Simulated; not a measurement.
Input (RI-MP2/def2-TZVPP):
A basis named .json is the Basis Set Exchange file of that set.

Input:
```yaml
crystal:
  periodic: [false, false, false]
  atoms:
    - {symbol: Si, position_ang: [-0.37602088, 0.42388213, 1.20625302]}
    - {symbol: Br, position_ang: [0.94016301, -0.93238406, -0.36411320]}
    - {symbol: Cl, position_ang: [-1.62596546, 1.57053485, -0.24374003]}
basis:
  gaussian:
    orbitals: def2-TZVPP
    fitting: {mean_field: def2-universal-jkfit, correlation: def2-TZVPP-RIFIT.json}
total_charge: -1
magnetization: {spin_polarized: true, initial_magnetization: 1}
correlation: {method: mp2, electrons: outside_noble_gas}
```

Output:

```
Functional definition: HF
integrals: 0.08 GiB planned
522 factors; integrals over basis functions are off by at most 1.4e0 eV
405 factors; integrals over basis functions are off by at most 1.2e2 eV
mean field: 0.47 GiB planned
mean field evaluation 1: about -90367.3960 eV, gradient 1.0e1 eV
mean field evaluation 2: about -90368.0935 eV, gradient 5.2e0 eV
mean field evaluation 4: about -90368.2929 eV, gradient 6.3e-1 eV
mean field evaluation 8: about -90368.3062 eV, gradient 1.3e-6 eV
mean field -90368.30624484 eV, -3320.9740006598 hartree, gradient 1.3e-6 eV, S^2 0.786873; 0 other end points of the search recorded, 0 dependent functions left out
24 core orbitals not correlated
reference -90368.30624484 eV, -3320.9740006598 hartree; 10, 9 occupied and 98, 99 virtual orbitals, 405 factors
second order -12.12712050 eV of doubles, -0.00000000 eV of singles
Total energy: -90380.43336534 eV, -3321.4196641183 hartree
```
